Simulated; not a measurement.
Polarisabilities and homonuclear dispersion coefficients (atomic units). All-electron calculation, scalar-relativistic Kohn-Sham, exchange-only LDA, spin-unpolarised, spherical densities, finite nucleus; Fermi nuclear charge, rms radius of each element as measured or else 0.836 A^(1/3) + 0.57 fm. Program: a radial shooting solver on a logarithmic mesh with Libxc functionals. Response by self-consistent Sternheimer equations with the Hartree and adiabatic exchange-only LDA kernel, the relativistic mass of each level held fixed and spin-orbit coupling left out. For heavy and open-shell atoms this level of theory can miss by tens of per cent. "Uncoupled" leaves out the induced potential. Quadrupole and octupole values are given only where no p, d or f shell is open.

| species | configuration | alpha1 (bohr^3) | alpha1, uncoupled | alpha2 (bohr^5) | alpha3 (bohr^7) | C6 | C8 | recommended alpha1 |
|---|---|---|---|---|---|---|---|---|
| Bh | [Rn] 5f14 6d5 7s2 | 58.95 | 128.7 | - | - | 755.8 | - | 38 +/- 4 |
| Co+ | [Ar] 3d8 | 11.63 | 16.09 | - | - | 42.45 | - | - |
| Al+ | [Ne] 3s2 | 23.92 | 42.19 | 136.2 | 1255 | 120.6 | 4157 | - |
| Mn3+ | [Ar] 3d4 | 2.252 | 2.869 | - | - | 5.661 | - | - |
| Nd3+ | [Xe] 4f3 | 7.225 | 13.46 | - | - | 42.62 | - | - |
| Pa3+ | [Rn] 5f2 | 13.45 | 30.50 | - | - | 83.79 | - | - |
| Mn | [Ar] 3d5 4s2 | 65.50 | 126.0 | - | - | 620.2 | - | 68 +/- 9 |
| Cd3+ | [Kr] 4d9 | 3.940 | 5.939 | - | - | 17.79 | - | - |

Recommended values: Schwerdtfeger and Nagle, table of static dipole polarisabilities (2023 update), measured or computed.

Beside tabulated values, note that spin-unpolarised runs miss the spin-polarisation part of the exchange energy of open shells.

Timing: 8 timed runs behind this needed 0.42 to 2.7 s of wall time each (median 0.95 s), on one thread (processor not recorded).
